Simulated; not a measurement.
Species: Rf5+. Configuration: [Rn] 5f13.

Method: scalar-relativistic Kohn-Sham, PBE, spin-polarised, spherical densities, finite nucleus; open shells are filled with parallel spins first (spin-orbit coupling, left out, can overturn this in heavy ions); Fermi nuclear charge, rms radius 5.95 fm (estimated from 0.836 A^(1/3) + 0.57 fm); computed with a radial shooting solver on a logarithmic mesh with Libxc functionals.

Energy parts (eV):
part                       energy
total                 -1046433.05
kinetic                1308802.78
electron-nucleus      -2715012.86
Hartree                 375848.12
exchange-correlation    -16071.10

Orbitals (lengths in bohr, moments of r in powers of bohr; <r^-3> diverges for s and p1/2; r(max) is where P^2 peaks; r(90%) holds 90 % of the orbital's charge):
| orbital | occ. | eigenvalue (eV) | <1/r> | r(max) | r(90%) | <r^-3> |
|---|---|---|---|---|---|---|
| 1s down | 1 | -157705.0 | 156.3 | 0.006353 | 0.0211 | - |
| 1s up | 1 | -157705.0 | 156.3 | 0.006353 | 0.0211 | - |
| 2s up | 1 | -31039.14 | 36.92 | 0.03947 | 0.0742 | - |
| 2s down | 1 | -31039.13 | 36.92 | 0.03947 | 0.0742 | - |
| 2p up | 3 | -24472.04 | 28.35 | 0.03521 | 0.0752 | 81660 |
| 2p down | 3 | -24472.03 | 28.35 | 0.03521 | 0.0752 | 81660 |
| 3s up | 1 | -8178.418 | 13.40 | 0.1129 | 0.180 | - |
| 3s down | 1 | -8178.233 | 13.40 | 0.1129 | 0.180 | - |
| 3p up | 3 | -6403.640 | 11.05 | 0.1191 | 0.194 | 20810 |
| 3p down | 3 | -6403.438 | 11.05 | 0.1190 | 0.194 | 20810 |
| 3d up | 5 | -5149.665 | 10.07 | 0.09804 | 0.183 | 2028 |
| 3d down | 5 | -5149.504 | 10.07 | 0.09804 | 0.183 | 2028 |
| 4s up | 1 | -2272.307 | 5.875 | 0.2503 | 0.374 | - |
| 4s down | 1 | -2272.189 | 5.874 | 0.2503 | 0.374 | - |
| 4p up | 3 | -1695.763 | 4.964 | 0.2739 | 0.414 | 5832 |
| 4p down | 3 | -1695.668 | 4.964 | 0.2739 | 0.414 | 5831 |
| 4d up | 5 | -1217.773 | 4.467 | 0.2764 | 0.437 | 529.9 |
| 4d down | 5 | -1217.665 | 4.467 | 0.2764 | 0.437 | 529.9 |
| 4f up | 7 | -747.1711 | 4.124 | 0.2350 | 0.436 | 123.3 |
| 4f down | 7 | -746.9954 | 4.124 | 0.2350 | 0.435 | 123.3 |
| 5s up | 1 | -583.6461 | 2.744 | 0.5051 | 0.739 | - |
| 5s down | 1 | -583.1267 | 2.745 | 0.5050 | 0.739 | - |
| 5p up | 3 | -396.3695 | 2.304 | 0.5694 | 0.850 | 1559 |
| 5p down | 3 | -395.7224 | 2.305 | 0.5693 | 0.849 | 1561 |
| 5d up | 5 | -229.1007 | 1.947 | 0.6312 | 0.993 | 121.0 |
| 5d down | 5 | -228.3862 | 1.948 | 0.6310 | 0.993 | 121.1 |
| 6s up | 1 | -134.1744 | 1.194 | 1.039 | 1.58 | - |
| 6s down | 1 | -133.6305 | 1.192 | 1.040 | 1.59 | - |
| 6p up | 3 | -87.9378 | 0.9364 | 1.255 | 1.97 | 271.5 |
| 6p down | 3 | -87.5694 | 0.9341 | 1.257 | 1.98 | 269.7 |
| 5f up | 7 | -75.7692 | 1.446 | 0.7364 | 1.40 | 17.24 |
| 5f down | 6 | -75.0927 | 1.444 | 0.7364 | 1.40 | 17.20 |

The highest occupied level is 5f down at -75.093 eV. Spin moment in Bohr magnetons: 1. The electron density at the nucleus is 1.951e+07 e/bohr^3 (large components only). For comparison, the ionisation energy in NIST's Atomic Spectra Database is 77 eV (theoretical). In exact Kohn-Sham theory the highest level is minus the ionisation energy, but local and semilocal functionals leave it too shallow, through self-interaction and a potential that decays too fast; potentials with the right tail come closer. The spin density at the nucleus is -4.86 e/bohr^3 (1s 0.01, 2s -1.29, 3s -8.96, 4s 8.34, 5s -24.53, 6s 21.56). Summed over all electrons, <r^2> = 40.01 bohr^2, which gives a Langevin (diamagnetic) susceptibility term of -31.7 x 10^-6 cm^3/mol.

Run time: the calculation behind this needed 0.37 s (wall time) on one thread (processor not recorded).
